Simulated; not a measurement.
Reactions of `COC([SiH3])=S`.

Calculated with an electronic-structure code (gas phase, PBE0-D4/def2-TZVP geometries, no zero-point term in ΔE). CBS: MP2 limit from def2 TZ/QZ plus the TZ coupled-cluster correction, frozen cores. This one scheme is used for every species. Elements past krypton have def2 core potentials. For Se, Sn outer-core shells are correlated without core-valence functions, which leaves a few kJ/mol of doubt a bond. Scalar relativity is left out up to krypton. One conformer a species, not always the lowest.

(1) Order these by ΔE at CCSD(T)/CBS, lowest first. (An estimate is asked.)
A. `COC([SiH3])=S` + `B[CH2][SnH3]` → `[SiH3]B[CH2][SnH3]` + `COC=S`
B. `COC([SiH3])=S` + `C[SeH]` → `C[Se][SiH3]` + `COC=S`
C. `COC([SiH3])=S` + `OC[SiH2]S` → `[SiH3]OC[SiH2]S` + `COC=S`
D. `COC([SiH3])=S` + `CC=S` → `[SiH3]CC=S` + `COC=S`
E. `COC([SiH3])=S` + `[OH][AlH][CH2]F` → `F[CH2][AlH][O][SiH3]` + `COC=S`
F. `COC([SiH3])=S` + H₂ → `COC=S` + SiH₄

Largest T1 diagnostic: 0.017, for `COC([SiH3])=S`.

## Answers

(1) E (-120.2 kJ/mol), C (-101.1 kJ/mol), B (-74.9 kJ/mol), F (-33.7 kJ/mol), D (-14.4 kJ/mol), A (-4.3 kJ/mol).

Wall-clock times of runs on species here (2 to 13 atoms): PBE0-D4/def2-TZVP relaxation (14 runs), 0.15 s to 2.1 min each; PBE0-D4/def2-TZVP vibrational analysis (13 runs), 0.15 s to 4.9 min each. They ran on 2 to 4 threads of Arm Neoverse V1 or Intel Xeon Platinum 8488C (where recorded). Some hosts were shared, and the program was a development build.
